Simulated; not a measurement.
The numbers below are computed, except where a source is named.
The manganese ion Mn12+, 13 electrons, occupied as [He] 2s2 2p5 3s2 3p2 (not the ground configuration). Level of theory: scalar-relativistic Kohn-Sham, r2SCAN, spin-polarised, spherical densities, finite nucleus; open shells are filled with parallel spins first; meta-GGA in the generalised Kohn-Sham scheme; Fermi nuclear charge, rms radius 3.7057 fm (a radial shooting solver on a logarithmic mesh with Libxc functionals).

Radial electron density D(r) = 4 pi r^2 rho(r):

r (bohr),D(r) (e/bohr),spin D(r)
0.00282,1.021,0.0000242
0.003154,1.251,0.0000375
0.003528,1.531,0.0000580
0.003946,1.869,0.0000895
0.004413,2.275,0.000138
0.004936,2.762,0.000211
0.005521,3.344,0.000324
0.006176,4.033,0.000495
0.006908,4.846,0.000756
0.007726,5.798,0.00115
0.008642,6.903,0.00175
0.009666,8.175,0.00265
0.01081,9.622,0.00401
0.01209,11.25,0.00604
0.01353,13.05,0.00906
0.01513,15.02,0.0136
0.01692,17.12,0.0202
0.01893,19.31,0.0299
0.02117,21.54,0.0441
0.02368,23.70,0.0645
0.02649,25.72,0.0939
0.02963,27.47,0.135
0.03314,28.84,0.194
0.03706,29.72,0.275
0.04146,30.02,0.385
0.04637,29.69,0.533
0.05186,28.77,0.728
0.05801,27.34,0.980
0.06489,25.61,1.30
0.07316,23.71,1.72
0.08183,22.22,2.18
0.09153,21.32,2.71
0.1024,21.24,3.28
0.1145,22.07,3.84
0.1281,23.69,4.37
0.1433,25.78,4.78
0.1602,27.82,5.01
0.1792,29.23,5.00
0.2005,29.45,4.72
0.2242,28.16,4.20
0.2508,25.36,3.51
0.2805,21.40,2.78
0.3138,16.97,2.17
0.3509,12.85,1.82
0.3925,9.724,1.83
0.4391,7.927,2.16
0.4911,7.338,2.70
0.5493,7.466,3.24
0.6144,7.651,3.55
0.6872,7.364,3.50
0.7686,6.415,3.08
0.8597,4.958,2.39
0.9616,3.357,1.63
1.076,1.969,0.960
1.203,0.9875,0.487
1.346,0.4179,0.209
1.505,0.1470,0.0748
1.684,0.04219,0.0220
1.883,0.009698,0.00518
2.106,0.001744,0.000962
2.356,0.0002391,0.000137

D(r) has 3 maxima, at r = 0.0415, 0.193, 0.614 bohr, and minima at 0.0976, 0.503 bohr, inside which lie 2.16, 9.47 electrons.

Time and hardware: the run behind this took 0.2 s of wall time on one thread (processor not recorded).
